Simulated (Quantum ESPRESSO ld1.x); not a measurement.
Species: Md66+. Configuration: [Ar] 3d10 4s2 4p5.

Calculated with ld1.x of Quantum ESPRESSO 7.5: Dirac Kohn-Sham, relativistic LDA (MacDonald-Vosko exchange, VWN5 correlation), spin-unpolarised, spherical densities, point nucleus; open shells fill j = l - 1/2 first.

Energy parts (eV):
| part | energy |
|---|---|
| total | -868902 |
| kinetic | 1159136 |
| electron-nucleus | -2159972 |
| Hartree | 139773 |
| exchange-correlation | -7839 |

Orbitals (lengths in bohr, moments of r in powers of bohr; <r^-3> diverges for s and p1/2):
[
 {"orbital": "1s1/2", "occ.": "2", "eigenvalue (eV)": "-149201.605", "<r^-3>": "-"},
 {"orbital": "2s1/2", "occ.": "2", "eigenvalue (eV)": "-32274.184", "<r^-3>": "-"},
 {"orbital": "2p1/2", "occ.": "2", "eigenvalue (eV)": "-31341.986", "<r^-3>": "-"},
 {"orbital": "2p3/2", "occ.": "4", "eigenvalue (eV)": "-25265.922", "<r^-3>": "49450"},
 {"orbital": "3s1/2", "occ.": "2", "eigenvalue (eV)": "-11284.140", "<r^-3>": "-"},
 {"orbital": "3p1/2", "occ.": "2", "eigenvalue (eV)": "-10881.667", "<r^-3>": "-"},
 {"orbital": "3p3/2", "occ.": "4", "eigenvalue (eV)": "-9391.865", "<r^-3>": "13370"},
 {"orbital": "3d3/2", "occ.": "4", "eigenvalue (eV)": "-8815.657", "<r^-3>": "2414"},
 {"orbital": "3d5/2", "occ.": "6", "eigenvalue (eV)": "-8525.583", "<r^-3>": "1756"},
 {"orbital": "4s1/2", "occ.": "2", "eigenvalue (eV)": "-5456.842", "<r^-3>": "-"},
 {"orbital": "4p1/2", "occ.": "2", "eigenvalue (eV)": "-5277.756", "<r^-3>": "-"},
 {"orbital": "4p3/2", "occ.": "3", "eigenvalue (eV)": "-4760.138", "<r^-3>": "4879"}
]

The highest occupied level is 4p3/2 at -4760.1 eV. The density falls to 0.001 e/bohr^3 at r = 0.71 bohr. For comparison, the ionisation energy in NIST's Atomic Spectra Database is 4800 eV (theoretical). In exact Kohn-Sham theory the highest level is minus the ionisation energy, but local and semilocal functionals leave it too shallow, through self-interaction and a potential that decays too fast; potentials with the right tail come closer.

Run on one thread of a shared host, so times are rough (Intel(R) Xeon(R) Processor @ 2.60GHz): 0.62 s of CPU time, 0.64 s wall, 24 iterations on 2153 mesh points.

Beside tabulated values, note that spin-unpolarised runs miss the spin-polarisation part of the exchange energy of open shells.
